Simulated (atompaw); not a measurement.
**Scattering properties, PAW (atompaw) potential for Ac (Z = 89)**

| Item | Value |
| --- | --- |
| Element | Ac (Z = 89) |
| Generator | atompaw 4.2.0.5 |
| Type | PAW |
| Functional | PBE |
| Relativity | scalar-relativistic |
| Frozen core | [Xe] 4f14 5d10 |
| Valence charge | 11 |
| Reference configuration | 5f0 6s2 6p6 6d1 7s1 7p1 |
| Partial waves | 6s (bound); 7s (bound); 6p (bound); 7p (bound); 6d (bound); 6d channel at 1.55 Ry; 5f (bound, empty); 5f channel at 0.45 Ry |
| Local potential | bessel scheme, radius 2.35 bohr |
| Core correction | smooth core density matched at 2.40 bohr |
| Augmentation charge | sinc compensation charge, radius 2.45 bohr; PAW radius 3.00 bohr; waves and projectors: bloechl |

The phase is arctan(r·u′/u) with u = r·R(r), unwrapped; energies in Ry, scanned from -5 to 5 Ry. A pole is an energy at which the radial function vanishes at the test radius. The pseudo phase is shifted by a multiple of π to meet the all-electron one at the reference energy, and phase errors are pseudo minus all-electron; the curves can meet again beyond the range given. Levels narrower than the energy grid can be missing from the lists of poles.

Q: For each channel, where are the poles, and over which energies does the pseudopotential scatter like the atom?

A:

```tsv
channel	radius (bohr)	reference energy (Ry)	poles, all-electron	poles, pseudo	unbroken range about the reference energy with phases within 0.05 rad	phase error 1 Ry above the reference energy (rad)
s	3.01	-0.34	-2.97, 2.94	-2.97, 2.68	below 3.5	-0.009
p	3.01	-0.13	-1.21, 4.73	-1.21, 4.42	the whole range	-0.002
d	3.01	-0.23	1.04	1.04	below 3.6	-0.000
f	3.01	-0.09	0.16, 4.22	0.16, 4.65	below 1.8	+0.000
```

Phases in the f channel:

```json
{"E (Ry)": "-5.00", "all-electron": "1.425", "pseudo": "1.426"}
{"E (Ry)": "-4.52", "all-electron": "1.418", "pseudo": "1.419"}
{"E (Ry)": "-4.04", "all-electron": "1.410", "pseudo": "1.410"}
{"E (Ry)": "-3.56", "all-electron": "1.400", "pseudo": "1.400"}
{"E (Ry)": "-3.08", "all-electron": "1.388", "pseudo": "1.388"}
{"E (Ry)": "-2.60", "all-electron": "1.372", "pseudo": "1.373"}
{"E (Ry)": "-2.12", "all-electron": "1.352", "pseudo": "1.352"}
{"E (Ry)": "-1.64", "all-electron": "1.322", "pseudo": "1.323"}
{"E (Ry)": "-1.16", "all-electron": "1.274", "pseudo": "1.274"}
{"E (Ry)": "-0.68", "all-electron": "1.163", "pseudo": "1.163"}
{"E (Ry)": "-0.20", "all-electron": "0.071", "pseudo": "0.071"}
{"E (Ry)": "0.28", "all-electron": "-1.661", "pseudo": "-1.661"}
{"E (Ry)": "0.76", "all-electron": "-1.854", "pseudo": "-1.854"}
{"E (Ry)": "1.24", "all-electron": "-2.076", "pseudo": "-2.073"}
{"E (Ry)": "1.72", "all-electron": "-2.718", "pseudo": "-2.682"}
{"E (Ry)": "2.20", "all-electron": "-3.978", "pseudo": "-3.916"}
{"E (Ry)": "2.68", "all-electron": "-4.414", "pseudo": "-4.378"}
{"E (Ry)": "3.16", "all-electron": "-4.568", "pseudo": "-4.539"}
{"E (Ry)": "3.64", "all-electron": "-4.649", "pseudo": "-4.620"}
{"E (Ry)": "4.12", "all-electron": "-4.703", "pseudo": "-4.671"}
{"E (Ry)": "4.60", "all-electron": "-4.747", "pseudo": "-4.709"}
```

Time and hardware: the atompaw run behind this took 11 s (wall time) on one thread (processor not recorded).
